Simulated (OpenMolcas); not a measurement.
Pa3+ among 6 point charges of -1 e arranged as an octahedron (Oh).

```json
{
 "Program": "OpenMolcas",
 "Method": "CASSCF",
 "Basis": "ANO-RCC-VDZP [8s7p5d3f1g]",
 "Scalar Hamiltonian": "DKH2, point nucleus",
 "Active space": "2 electrons in 7 orbitals (5f)",
 "State averaging": "2S+1 = 3 even, 21 roots; 2S+1 = 1 even, 28 roots kept (CI in the orbitals of an earlier block)",
 "Spin-orbit coupling": "state interaction with AMFI integrals over the reference wave functions"
}
```

All point charges move together. At R = 2.65 Å the width of the lowest J multiplet is 919 cm-1, and at R = 2.91 Å it is 585 cm-1.

Problem. A third run gives 1331 cm-1. What distance was it run at?

Solution. With a power law R^-n the two known points give n = -ln(585 / 919) / ln(2.91 / 2.65) = 4.83. Then R = 2.65 × (919 / 1331)^(1/4.83) = 2.454 Å. The run was at 2.45 Å, so the estimate is off by +0.004 Å.

This is an electrostatic model: the charges have no orbitals. No measured value stands beside these numbers.

Time and hardware: 3 timed runs behind this took 6.7 to 14 s of wall time each, on one thread (processor not recorded). Launch command of the longest: `OMP_NUM_THREADS=1 MOLCAS_MEM=2252 MOLCAS_PROJECT=a pymolcas a.inp > a.log`.
